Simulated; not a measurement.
Removal energies from the moscovium ion Mc12+, [Rn] 5f14 6d3, by Delta-SCF beside the eigenvalue of the level emptied. All-electron calculation, scalar-relativistic Kohn-Sham, PBE, spin-polarised, spherical densities, finite nucleus; Fermi nuclear charge, rms radius of each element as measured or else 0.836 A^(1/3) + 0.57 fm. Program: a radial shooting solver on a logarithmic mesh with Libxc functionals. Open shells are filled with parallel spins first.

6d: final configuration [Rn] 5f14 6d2; Delta-SCF (eV) 198.91; -eigenvalue (eV) 190.15
6p: final configuration [Hg] 5f14 6p5 6d3; Delta-SCF (eV) 271.69; -eigenvalue (eV) 261.69
5f: final configuration [Rn] 5f13 6d3; Delta-SCF (eV) 311.85; -eigenvalue (eV) 297.27
6s: final configuration [Xe] 4f14 5d10 5f14 6s1 6p6 6d3; Delta-SCF (eV) 369.96; -eigenvalue (eV) 358.31

Cost: 5 timed runs behind this needed 0.26 to 0.28 s of wall time each (median 0.27 s), on one thread (processor not recorded).
